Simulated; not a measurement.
Total energies of C2HBClF (`FC1=C(Cl)B1`).

Cartesian coordinates in Å:
```
F 0.349 2.043 -0.179
C 0.103 0.760 -0.194
C 0.078 -0.292 0.629
Cl 0.328 -0.755 2.228
B -0.268 -0.524 -0.797
H -0.590 -1.231 -1.686
```

Total charge 0; spin multiplicity 1. The geometry is a stationary point of PBE0-D4/def2-TZVP. Basis def2-TZVPP.

RPA on PBE orbitals: Hartree–Fock energy of these orbitals -659.90284 Eh, correlation -1.29951 Eh (frozen core).

```
             functional  energy without D4 (Eh)  D4 term (kJ/mol)
            LDA (SPW92)              -658.63369                 –
                    PBE              -661.31290             -12.2
                 revPBE              -661.58718             -38.5
                   BLYP              -661.68154             -27.4
                 r2SCAN              -661.59467              -2.8
                 B97M-V              -661.58979                 –
                  B3LYP              -661.74465             -19.9
                r2SCANh              -661.58249              -3.0
                r2SCAN0              -661.56543              -3.4
HSE06 (plane-wave form)              -661.33767              -9.5
                  BHLYP              -661.62864             -14.9
                LC-ωPBE              -661.46261                 –
                ωB97X-V              -661.59564                 –
               PBE-QIDH              -661.23570                 –
```

Question: Give the same for PBE0, CAM-B3LYP, ωB97M-V, B2PLYP. (Estimate.)

Answer: the program gave:
```
functional  energy without D4 (Eh)  D4 term (kJ/mol)
      PBE0              -661.35510             -10.2
 CAM-B3LYP              -661.65676             -10.4
   ωB97M-V              -661.64581                 –
    B2PLYP              -661.45167                 –
```

B3LYP takes the VWN-RPA correlation (the form of Gaussian; ORCA's B3LYP/G). HSE06 is the plane-wave form, built on full-range PBE exchange. The double hybrids freeze the cores in their second-order part.

LC-ωPBE has ω = 0.4 bohr⁻¹.

Wall times of runs on this molecule (6 atoms): LC-wPBE/def2-TZVPP single point, 2.4 s; PBE0-D4/def2-TZVPP single point, 2.7 s; wB97X-V/def2-TZVPP single point, 7.5 s; wB97M-V/def2-TZVPP single point, 10 s; PBE0-D4/def2-TZVP relaxation, 24 s; PBE0-D4/def2-TZVP vibrational analysis, 90 s. They ran on 2 threads of Arm Neoverse V1. The hosts were shared, so the times are rough. The program was a development build.
